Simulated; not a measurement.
A set of 12 reactions (group exchange), with CCSD(T)/CBS values in kJ/mol:

```tsv
reaction	ΔE
`CBBO` + `BCCO` → `BCC(C)O` + `BBO`	24.7
`CN[SiH2][AlH2]` + `CC1=CC1` → `CC1=[C]([AlH2])C1` + `CN[SiH3]`	-57.7
`FC1O[SiH2]O1` + SiH₄ → `[SiH3]C1O[SiH2]O1` + H–F	2.3
`S[SiH2][GeH3]` + `F/C=C\S` → `F/C=[CH]/[GeH3]` + `S[SiH2]S`	-79.6
`BO[SiH](C)C` + `CCO` → `BCO` + `CO[SiH](C)C`	207.1
`C[SiH2][AlH][SnH3]` + `[AlH3]` → `C[SiH2][AlH][AlH2]` + `[SnH4]`	45.8
`F[SiH2][AlH][Cl]` + `BC[SiH3]` → `BC([SiH3])[SiH2]F` + `[AlH2][Cl]`	-34.1
`OC[BH][AlH2]` + `FBO[SiH3]` → `OCB(F)O[SiH3]` + `[BH2][AlH2]`	-5.0
`C[SiH2][CH2][AlH][SH]` + `BB` → `BB[SiH2]C` + `[CH3][AlH][SH]`	18.6
`[SiH3]N1CSC1` + `BN(C)[SiH2]Cl` → `BN([SiH3])[SiH2]Cl` + `CN1CSC1`	-17.1
`B[SiH](N)P` + `C=C=C=CF` → `BC=C=C=C` + `N[SiH](F)P`	-298.1
`C=C[O][Ti]([Cl])([Cl])[Cl]` + `C[Se]CO` → `C[Se][Ti]([Cl])([Cl])[Cl]` + `C=COCO`	47.6
```

Computed with an electronic-structure code on PBE0-D4/def2-TZVP structures; ΔE is electronic, products minus reactants. CCSD(T)/CBS is the MP2 limit (def2-TZVPP, def2-QZVPP) plus CCSD(T) − MP2 in def2-TZVPP, frozen cores. This one scheme is used for every species. Double bonds are as drawn, so ΔE can hold a change between cis and trans. DFT in def2-TZVPP. B3LYP here is the variant with VWN-RPA as its local correlation; programs differ in this. Elements past krypton have def2 core potentials. For Ge, Se, Sn, Ti outer-core shells are correlated without core-valence functions, which leaves a few kJ/mol of doubt a bond. Scalar relativity is left out up to krypton. Each species was taken in one conformer, which may not be the lowest. Close contacts that the SMILES don't draw, and that count in the energies: O···B 1.68 Å in `BCO`.

**Question.** Give the mean, mean absolute and largest difference (level minus CCSD(T)/CBS, kJ/mol) for: PBE-D4, ωB97X-V, B2PLYP, PBE, r2SCAN, PBE0, B3LYP, HF/def2-TZVPP, MP2/def2-TZVPP, CCSD/def2-TZVPP, CCSD(T)/def2-TZVPP, HF/def2-QZVPP, MP2/def2-QZVPP, CCSD/CBS(def2). (Estimate.)

**Answer.** The calculation gave: 
```json
{"level": "PBE-D4", "mean": "8.1", "mean absolute": "15.5", "largest": "54.0"}
{"level": "ωB97X-V", "mean": "2.7", "mean absolute": "5.6", "largest": "18.3"}
{"level": "B2PLYP", "mean": "1.6", "mean absolute": "4.4", "largest": "14.2"}
{"level": "PBE", "mean": "9.1", "mean absolute": "17.8", "largest": "51.8"}
{"level": "r2SCAN", "mean": "4.4", "mean absolute": "8.7", "largest": "25.1"}
{"level": "PBE0", "mean": "6.3", "mean absolute": "12.2", "largest": "31.7"}
{"level": "B3LYP", "mean": "5.5", "mean absolute": "9.0", "largest": "20.4"}
{"level": "HF/def2-TZVPP", "mean": "0.0", "mean absolute": "15.7", "largest": "-58.3"}
{"level": "MP2/def2-TZVPP", "mean": "-3.2", "mean absolute": "5.0", "largest": "-11.8"}
{"level": "CCSD/def2-TZVPP", "mean": "0.3", "mean absolute": "4.0", "largest": "11.3"}
{"level": "CCSD(T)/def2-TZVPP", "mean": "0.1", "mean absolute": "2.9", "largest": "8.9"}
{"level": "HF/def2-QZVPP", "mean": "-0.1", "mean absolute": "15.9", "largest": "-60.5"}
{"level": "MP2/def2-QZVPP", "mean": "-3.3", "mean absolute": "6.2", "largest": "-11.6"}
{"level": "CCSD/CBS(def2)", "mean": "0.2", "mean absolute": "2.6", "largest": "-11.0"}
```

The largest T1 diagnostic in the set is 0.025, for `C[Se][Ti]([Cl])([Cl])[Cl]` (customary mark 0.02).

CCSD(T)/CBS is a level of theory with its own doubt, and the functionals carry their triple-zeta basis error, so these figures describe this set and don't rank the functionals.

Wall times of runs on species here (2 to 15 atoms): PBE-D4/def2-TZVPP single point (48 runs), 0.2 to 17 s each on 2 to 4 threads, plus one NVIDIA H100 GPU for 2 of the runs; PBE0-D4/def2-TZVPP single point (48 runs), 0.15 to 12 s each on 2 to 4 threads, plus one NVIDIA H100 GPU for 2 of the runs; wB97X-V/def2-TZVPP single point (48 runs), 0.4 to 22 s each on 2 to 4 threads, plus one NVIDIA H100 GPU for 2 of the runs; MP2/def2-QZVPP single point (41 runs), 3.2 to 52 s each on 2 to 4 threads, plus one NVIDIA H100 GPU for 2 of the runs; CCSD(T)/def2-TZVPP single point (48 runs), 0.25 s to 16 min each on 2 to 4 threads, plus one NVIDIA H100 GPU for 3 of the runs; PBE0-D4/def2-TZVP vibrational analysis (34 runs), 1.2 s to 4.4 min each on 2 to 4 threads, plus one NVIDIA H100 GPU for one of the runs. They ran on various AMD EPYC, Arm Neoverse and Intel Xeon processors (where recorded). Some hosts and some GPUs were shared with other jobs. The program was a development build.
